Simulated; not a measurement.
Reactions of CH$_{6}$GaInO (`[CH3][In]([OH])[GaH2]`).

Calculated with an electronic-structure code (gas phase, PBE0-D4/def2-TZVP geometries, no zero-point term in ΔE). CCSD(T)/CBS adds triple-zeta CCSD(T) − MP2 to the extrapolated MP2 energy (def2 sets, frozen cores). This one scheme is used for every species, atoms too. For atomizations the MP2-based limit and the directly extrapolated one differ by several kJ/mol either way, and by 10 to 25 for some Ge, Se and Sn compounds, so smaller differences from it don't rank the levels. Functionals use def2-TZVPP. Open shells (•) are unrestricted, without spin–orbit coupling. Spin–orbit coupling would lower the free atoms: a little for C, O; clearly for Ga; strongly for In. def2 core potentials past Kr. For Br, Ga, In outer-core shells are correlated without core-valence functions, so the limit isn't a true one: a few kJ/mol of doubt a bond, and 10 to 20 or more in all where bonds break to atoms. Scalar relativity is left out up to krypton. Each species was taken in one conformer, which may not be the lowest.

| reaction | CCSD(T)/CBS(def2) (kJ/mol) |
| --- | --- |
| `[CH3][In]([OH])[GaH2]` → `[GaH2]`• + `[CH3][In][OH]`• | 263 |
| `[CH3][In]([OH])[GaH2]` + NH₃ → `[CH3][In]([NH2])[OH]` + `[GaH3]` | 54 |
| `[CH3][In]([OH])[GaH2]` + CH₄ → `[CH3][In]([CH3])[OH]` + `[GaH3]` | 87 |
| `[CH3][In]([OH])[GaH2]` + HBr → `[CH3][In]([OH])[Br]` + `[GaH3]` | ? |
| `[CH3][In]([OH])[GaH2]` → C• + Ga• + 6 H• + In• + O• | 2969 |
| `[CH3][In]([OH])[GaH2]` + H–F → `[CH3][In]([OH])[F]` + `[GaH3]` | 1 |
| `[CH3][In]([OH])[GaH2]` + HCl → `[CH3][In]([OH])[Cl]` + `[GaH3]` | ? |
| `[CH3][In]([OH])[GaH2]` + H₂O → `[CH3][In]([OH])[OH]` + `[GaH3]` | 31 |

(1) Fill in the missing values. (Estimate.)

Largest T1 diagnostic: 0.019, for `[CH3][In][OH]`•.

## Answers

(1) The calculation gave: `[CH3][In]([OH])[GaH2]` + HBr → `[CH3][In]([OH])[Br]` + `[GaH3]`: -84.0 kJ/mol; `[CH3][In]([OH])[GaH2]` + HCl → `[CH3][In]([OH])[Cl]` + `[GaH3]`: -56.9 kJ/mol.

Wall-clock times of runs on species here (2 to 11 atoms): PBE0-D4/def2-TZVPP single point (16 runs), 0.15 to 5 s each on 2 to 4 threads; PBE0-D4/def2-TZVP vibrational analysis (15 runs), 0.8 s to 2.3 min each on 2 to 4 threads, plus one NVIDIA H100 GPU for 2 of the runs. They ran on various AMD EPYC and Arm Neoverse processors (where recorded). Some hosts and some GPUs were shared, so the times are rough. The program was a development build.
